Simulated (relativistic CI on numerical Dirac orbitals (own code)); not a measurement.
## Electric-dipole lines of Th42+

Calculated at this level of theory: Dirac-Coulomb-Breit CI, separate exchange-only KLI orbitals for each configuration, a model potential for QED, unscaled Slater integrals (own radial code, finite nucleus).

Configurations in the expansion (outside the closed core [Ar] 3d10): 4s²4p⁶4d¹⁰4f², 4s²4p⁶4d⁹4f³, 4s²4p⁶4d¹⁰4f5s, 4s²4p⁵4d¹⁰4f³, 4s²4p⁶4d¹⁰4f5p, 4s²4p⁶4d¹⁰5s², 4s4p⁶4d¹⁰4f³, 4s²4p⁶4d¹⁰5s5p, 4s²4p⁶4d¹⁰4f5d, 4s²4p⁶4d⁹4f²5s, 4s²4p⁶4d¹⁰5p², 4s²4p⁶4d¹⁰5s5d, 4s²4p⁶4d⁹4f5s², 4s²4p⁶4d¹⁰4f5f, 4s²4p⁶4d⁹4f²5p, 4s²4p⁶4d¹⁰5p5d. Levels of other configurations are missing.

```csv
λ vac (nm),Lower,Upper,A (s⁻¹),log gf,S velocity/length
3.8436,4s²4p⁶4d¹⁰4f² ³H4 [1],4s²4p⁶4d⁹4f³ ³G°3 [159],1.79e+11,-0.56,0.66
3.8841,4s²4p⁶4d¹⁰4f² ³H5 [3],4s²4p⁶4d⁹4f³ ³F°4 [200],1.73e+11,-0.45,0.65
3.8861,4s²4p⁶4d¹⁰4f² ³H4 [1],4s²4p⁶4d⁹4f³ ³I°5 [141],4.53e+11,0.05,0.79
3.8933,4s²4p⁶4d¹⁰4f² ³H4 [1],4s²4p⁶4d⁹4f³ ³G°5 [137],1.39e+11,-0.46,0.78
3.8946,4s²4p⁶4d¹⁰4f² ³H5 [3],4s²4p⁶4d⁹4f³ ³F°4 [196],4.30e+10,-1.06,0.66
3.8948,4s²4p⁶4d¹⁰4f² ³F2 [2],4s²4p⁶4d⁹4f³ ³G°3 [159],2.46e+11,-0.41,0.77
3.9055,4s²4p⁶4d¹⁰4f² ³H5 [3],4s²4p⁶4d⁹4f³ ³H°6 [193],6.84e+10,-0.69,0.80
3.9136,4s²4p⁶4d¹⁰4f² ³H5 [3],4s²4p⁶4d⁹4f³ ³I°5 [188],8.15e+10,-0.69,0.70
3.9156,4s²4p⁶4d¹⁰4f² ³F3 [5],4s²4p⁶4d⁹4f³ ³F°4 [200],1.58e+11,-0.48,0.76
3.9156,4s²4p⁶4d¹⁰4f² ³F3 [5],4s²4p⁶4d⁹4f³ ³F°3 [199],2.47e+11,-0.40,0.71
3.9173,4s²4p⁶4d¹⁰4f² ¹G4 [4],4s²4p⁶4d⁹4f³ ³G°5 [197],3.72e+10,-1.03,0.75
3.9195,4s²4p⁶4d¹⁰4f² ³H5 [3],4s²4p⁶4d⁹4f³ ³H°6 [186],7.67e+10,-0.64,0.79
3.9199,4s²4p⁶4d¹⁰4f² ³F2 [2],4s²4p⁶4d⁹4f³ ³F°2 [151],2.18e+11,-0.60,0.71
3.9230,4s²4p⁶4d¹⁰4f² ¹G4 [4],4s²4p⁶4d⁹4f³ ³F°4 [196],4.48e+10,-1.03,0.74
3.9356,4s²4p⁶4d¹⁰4f² ³H5 [3],4s²4p⁶4d⁹4f³ ³G°5 [181],4.16e+10,-0.97,0.68
3.9380,4s²4p⁶4d¹⁰4f² ¹G4 [4],4s²4p⁶4d⁹4f³ ³F°3 [190],1.42e+11,-0.64,0.64
3.9397,4s²4p⁶4d¹⁰4f² ¹G4 [4],4s²4p⁶4d⁹4f³ ³F°4 [189],1.26e+11,-0.58,0.71
3.9423,4s²4p⁶4d¹⁰4f² ¹G4 [4],4s²4p⁶4d⁹4f³ ³I°5 [188],2.15e+11,-0.26,0.74
3.9568,4s²4p⁶4d¹⁰4f² ¹G4 [4],4s²4p⁶4d⁹4f³ ³F°3 [183],8.33e+10,-0.86,0.64
3.9580,4s²4p⁶4d¹⁰4f² ³H4 [1],4s²4p⁶4d⁹4f³ ³F°3 [116],4.19e+10,-1.16,0.65
3.9582,4s²4p⁶4d¹⁰4f² ³H4 [1],4s²4p⁶4d⁹4f³ ³H°5 [115],2.43e+10,-1.20,0.81
3.9595,4s²4p⁶4d¹⁰4f² ³H5 [3],4s²4p⁶4d⁹4f³ ³H°6 [171],1.95e+11,-0.23,0.77
3.9609,4s²4p⁶4d¹⁰4f² ³H4 [1],4s²4p⁶4d⁹4f³ ³H°4 [114],2.92e+10,-1.21,0.73
3.9639,4s²4p⁶4d¹⁰4f² ³H4 [1],4s²4p⁶4d⁹4f³ ³D°3 [113],8.86e+10,-0.84,0.63
3.9645,4s²4p⁶4d¹⁰4f² ³H5 [3],4s²4p⁶4d⁹4f³ ³G°5 [170],7.13e+10,-0.73,0.69
3.9651,4s²4p⁶4d¹⁰4f² ³H5 [3],4s²4p⁶4d⁹4f³ ³F°4 [169],8.68e+10,-0.74,0.64
3.9657,4s²4p⁶4d¹⁰4f² ³H4 [1],4s²4p⁶4d⁹4f³ ³G°4 [112],5.45e+10,-0.94,0.69
3.9715,4s²4p⁶4d¹⁰4f² ¹G4 [4],4s²4p⁶4d⁹4f³ ³G°4 [177],1.02e+11,-0.66,0.69
3.9781,4s²4p⁶4d¹⁰4f² ³H4 [1],4s²4p⁶4d⁹4f³ ³H°4 [105],2.16e+11,-0.34,0.69
3.9812,4s²4p⁶4d¹⁰4f² ³F3 [5],4s²4p⁶4d⁹4f³ ⁵F°2 [176],2.08e+11,-0.61,0.65
3.9839,4s²4p⁶4d¹⁰4f² ³H6 [7],4s²4p⁶4d⁹4f³ ³I°7 [195],8.44e+10,-0.52,0.77
3.9950,4s²4p⁶4d¹⁰4f² ³H6 [7],4s²4p⁶4d⁹4f³ ³H°6 [193],1.08e+11,-0.47,0.70
3.9976,4s²4p⁶4d¹⁰4f² ³H6 [7],4s²4p⁶4d⁹4f³ ³H°6 [191],1.57e+11,-0.31,0.69
3.9993,4s²4p⁶4d¹⁰4f² ³F2 [2],4s²4p⁶4d⁹4f³ ³D°1 [121],2.02e+11,-0.84,0.65
4.0126,4s²4p⁶4d¹⁰4f² ³H5 [3],4s²4p⁶4d⁹4f³ ³G°5 [153],4.12e+10,-0.96,0.65
4.0177,4s²4p⁶4d¹⁰4f² ³H6 [7],4s²4p⁶4d⁹4f³ ³I°7 [184],3.17e+10,-0.94,0.77
4.0183,4s²4p⁶4d¹⁰4f² ³F2 [2],4s²4p⁶4d⁹4f³ ³D°3 [113],4.30e+10,-1.14,0.76
4.0227,4s²4p⁶4d¹⁰4f² ³H5 [3],4s²4p⁶4d⁹4f³ ³H°6 [152],1.07e+11,-0.47,0.77
4.0263,4s²4p⁶4d¹⁰4f² ³H4 [1],4s²4p⁶4d⁹4f³ ³H°4 [88],4.24e+10,-1.03,0.69
4.0428,4s²4p⁶4d¹⁰4f² ¹G4 [4],4s²4p⁶4d⁹4f³ ³G°5 [153],6.43e+10,-0.76,0.78
4.0430,4s²4p⁶4d¹⁰4f² ³H5 [3],4s²4p⁶4d⁹4f³ ³I°5 [141],6.19e+10,-0.78,0.76
4.0815,4s²4p⁶4d¹⁰4f² ¹G4 [4],4s²4p⁶4d⁹4f³ ³G°5 [137],5.08e+10,-0.86,0.76
4.1067,4s²4p⁶4d¹⁰4f² ¹I6 [11],4s²4p⁶4d⁹4f³ ³I°7 [195],1.18e+11,-0.35,0.77
4.1235,4s²4p⁶4d¹⁰4f² ³H6 [7],4s²4p⁶4d⁹4f³ ³I°7 [147],5.01e+10,-0.72,0.79
4.1427,4s²4p⁶4d¹⁰4f² ¹I6 [11],4s²4p⁶4d⁹4f³ ³I°7 [184],3.68e+10,-0.85,0.78
```

Terms are leading LS components. Brackets give the number of a level in order of energy, since labels repeat. The list gives strong lines, with weight on those to low levels, among the lowest 200 of 1671 levels, so that lines to higher ones, which can be the strongest, are missing. Levels whose partners in the same complex of configurations lie outside the list can be far off, and so can their lines. Rates are taken at the computed energies, electric ones in the length gauge. A velocity-to-length ratio far from 1 marks an uncertain rate.

At this charge energies of transitions that change n are usually good to better than 1 %, and those within a shell (Δn = 0) to a few per cent.

LS names give the leading component of a level, which can be under half, so a name can repeat, a term be missing and a line seem to break the LS rules.

Timing: the run behind this took 2.6 s on one thread (processor not recorded).
